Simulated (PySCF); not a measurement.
Atom-mapped SMILES (the numbers label the heavy atoms): `[CH3:1][CH2:2]/[CH:3]=[CH:4]\[GeH3:5]`; H(Xn) means a hydrogen on atom n.

Geometry: PBE0-D3(BJ)/def2-SVP; GIAO shifts from PySCF 2.14.0 with density-fitted response routines, gas phase, non-relativistic, averaged over equivalent atoms.

At PBE0/pcSseg-1 (159 basis functions, 17 s wall time on 1 thread of an Arm Neoverse V1, shared host):
| atoms | δ (ppm) |
| --- | --- |
| C3 | 161.9 |
| C4 | 124.4 |
| C2 | 31.9 |
| C1 | 15.1 |
| Ge5 | -264.6 |
| H(C3) | 6.61 |
| H(C4) | 5.74 |
| H(Ge5) | 4.12 |
| H(C2) | 2.04 |
| H(C1) | 1.03 |

Scale: ¹³C (σref 184.41), ¹H (σref 31.27) against TMS; ⁷³Ge (σref 1330.28) vs GeMe4 (reference shieldings calculated alike).

Estimate the result of repeating the calculation with wB97X-D/pcSseg-2.

Answers


| atoms | δ at wB97X-D/pcSseg-2 | change |
| --- | --- | --- |
| C3 | 168.0 | +6.1 |
| C4 | 129.1 | +4.7 |
| C2 | 32.4 | +0.5 |
| C1 | 15.7 | +0.6 |
| Ge5 | -257.4 | +7.2 |
| H(C3) | 6.76 | +0.15 |
| H(C4) | 5.82 | +0.08 |
| H(Ge5) | 4.06 | -0.06 |
| H(C2) | 2.14 | +0.10 |
| H(C1) | 1.01 | -0.02 |

Chemical shifts δ = σref − σ; ¹³C (σref 184.42) and ¹H (σref 31.36) vs TMS; ⁷³Ge (σref 1329.95) against GeMe4, all at this level.

The largest change is at Ge5 (germanium bonded to C, 3 H). Cost: 347 basis functions, 81 s wall time on 1 thread of an Arm Neoverse V1, shared host. The order of the carbon signals is the same at both levels.

Relativistic effects, spin–orbit coupling among them, are left out; they matter for Ge and for the light atoms bonded to it.
